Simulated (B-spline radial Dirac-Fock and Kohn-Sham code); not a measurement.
## Scattering functions of Re⁺

System: rhenium as Re⁺ in the configuration [Xe] 4f14 5d5 6s1, inside a Watson sphere of charge -1 and radius 1.6 Å (a model of the Madelung potential; inside it an electron's potential energy is raised by 9.0 eV).

Input of the calculation (task.json; shells as n, l, electrons):

```json
{"items": [{
  "Z": 75,
  "q": 1,
  "cfg": [[1, 0, 2], [2, 0, 2], [2, 1, 6], [3, 0, 2], [3, 1, 6], [3, 2, 10], [4, 0, 2], [4, 1, 6], [4, 2, 10], [4, 3, 14], [5, 0, 2], [5, 1, 6], [5, 2, 5], [6, 0, 1]],
  "A": 187,
  "rrms": 5.3698,
  "watson": [-1, 1.6],
  "do": ["scatter"],
  "s": [0.0, 0.05, 0.1, 0.15, 0.2, 0.25, 0.3, 0.35, 0.4, 0.45, 0.5, 0.6, 0.7, 0.8, 0.9, 1.0, 1.1, 1.2, 1.4, 1.6, 1.8, 2.0, 2.5, 3.0, 3.5, 4.0, 5.0, 6.0],
  "pz": [0, 0.1, 0.2, 0.3, 0.4, 0.5, 0.6, 0.8, 1.0, 1.2, 1.4, 1.6, 1.8, 2.0, 2.5, 3.0, 4.0, 5.0, 7.0, 10.0, 15.0, 20.0, 30.0, 40.0, 60.0, 100.0],
  "hv_scatter": [2000, 5000, 10000, 20000, 50000, 200000, 500000, 1000000]
}]}
```

Command: `python xray_run.py task.json out`

Model: Dirac-Fock densities. Program: a radial B-spline solver. f₀ is the Fourier transform of the spherical electron density, S the Waller-Hartree incoherent function, and s = sin θ/λ. The electron scattering factor follows from the Mott-Bethe formula f_e = 0.023934 Å⁻¹·(Z − f₀)/s².

| s (Å⁻¹) | f₀ | S | f_e (Å) |
| --- | --- | --- | --- |
| 0 | 74.000 | 0.000 | – |
| 0.05 | 72.993 | 1.265 | 19.214 |
| 0.1 | 70.415 | 3.859 | 10.973 |
| 0.15 | 67.055 | 6.523 | 8.452 |
| 0.2 | 63.434 | 9.072 | 6.921 |
| 0.25 | 59.807 | 11.526 | 5.818 |
| 0.3 | 56.302 | 13.882 | 4.972 |
| 0.35 | 52.987 | 16.143 | 4.301 |
| 0.4 | 49.894 | 18.312 | 3.756 |
| 0.45 | 47.028 | 20.380 | 3.306 |
| 0.5 | 44.380 | 22.329 | 2.931 |
| 0.6 | 39.660 | 25.825 | 2.350 |
| 0.7 | 35.574 | 28.825 | 1.926 |
| 0.8 | 32.001 | 31.470 | 1.608 |
| 0.9 | 28.870 | 33.879 | 1.363 |
| 1 | 26.150 | 36.113 | 1.169 |
| 1.1 | 23.819 | 38.203 | 1.012 |
| 1.2 | 21.853 | 40.166 | 0.883 |
| 1.4 | 18.860 | 43.778 | 0.686 |
| 1.6 | 16.799 | 47.013 | 0.544 |
| 1.8 | 15.292 | 49.853 | 0.441 |
| 2 | 14.056 | 52.283 | 0.365 |
| 2.5 | 11.320 | 56.818 | 0.244 |
| 3 | 8.911 | 59.920 | 0.176 |
| 3.5 | 7.102 | 62.239 | 0.133 |
| 4 | 5.927 | 64.069 | 0.103 |
| 5 | 4.713 | 66.763 | 0.067 |
| 6 | 3.966 | 68.611 | 0.047 |

f₀ starts at the number of electrons, 74, and has fallen to half at s ≈ 0.67 Å⁻¹. The sum of ⟨r²⟩ over the electrons is 57.20 bohr². For an ion f_e diverges as s goes to zero, because of the net charge.
